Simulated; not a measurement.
Reactions of `C=C[N]([GeH3])[Si](C)(C)C`.

Calculated with an electronic-structure code (gas phase, PBE0-D4/def2-TZVP geometries, no zero-point term in ΔE). CCSD(T)/CBS is the MP2 limit (def2-TZVPP, def2-QZVPP) plus CCSD(T) − MP2 in def2-TZVPP, frozen cores. This one scheme is used for every species, atoms too. For atomizations the MP2-based limit and the directly extrapolated one differ by several kJ/mol either way, and by 10 to 25 for some Ge, Se and Sn compounds, so smaller differences from it don't rank the levels. Functionals use def2-TZVPP. No spin–orbit coupling; open shells (•) take unrestricted orbitals. Spin–orbit coupling would lower the free atoms: a little for C, Si; clearly for Ge. For Ge outer-core shells are correlated without core-valence functions, so the limit isn't a true one: a few kJ/mol of doubt a bond, and 10 to 20 or more in all where bonds break to atoms. Scalar relativity is left out up to krypton. Each species was taken in one conformer, which may not be the lowest.

```csv
reaction,r2SCAN-D4 (kJ/mol),HF/CBS(def2) (kJ/mol),ωB97M-V (kJ/mol),CCSD(T)/CBS(def2) (kJ/mol)
`C=C[N]([GeH3])[Si](C)(C)C` + `BNCC` → `BN(CC)[Si](C)(C)C` + `C=C[NH][GeH3]`,18,13,18,22
`C=C[N]([GeH3])[Si](C)(C)C` + `BN[SiH2][SiH3]` → `BN([SiH2][SiH3])[Si](C)(C)C` + `C=C[NH][GeH3]`,5,2,5,9
`C=C[N]([GeH3])[Si](C)(C)C` + NH₃ → `C[Si](C)(C)N` + `C=C[NH][GeH3]`,9,-17,11,18
`C=C[N]([GeH3])[Si](C)(C)C` + H₂ → trimethylsilane + `C=C[NH][GeH3]`,44,1,45,51
`C=C[N]([GeH3])[Si](C)(C)C` + `CN(C)N` → `CN(C)N[Si](C)(C)C` + `C=C[NH][GeH3]`,4,-11,5,11
`C=C[N]([GeH3])[Si](C)(C)C` → `C[Si]C` + `C=C[N](C)[GeH3]`,375,330,359,365
`C=C[N]([GeH3])[Si](C)(C)C` + ethanol → `CCO[Si](C)(C)C` + `C=C[NH][GeH3]`,-45,-71,-42,-36
`C=C[N]([GeH3])[Si](C)(C)C` → 5 C• + Ge• + 15 H• + N• + Si•,8635,6412,8637,8627
```

Largest T1 diagnostic: 0.013, for `BN[SiH2][SiH3]`.

Wall-clock times of runs on species here (2 to 24 atoms): PBE0-D4/def2-TZVPP single point (16 runs), 0.05 to 7 s each on 2 to 8 threads, plus one NVIDIA H100 GPU for 5 of the runs; PBE0-D4/def2-TZVP vibrational analysis (10 runs), 0.15 s to 4.1 min each on 2 to 8 threads. They ran on various AMD EPYC and Arm Neoverse processors (where recorded). Some hosts and some GPUs were shared, so the times are rough. The program was a development build.
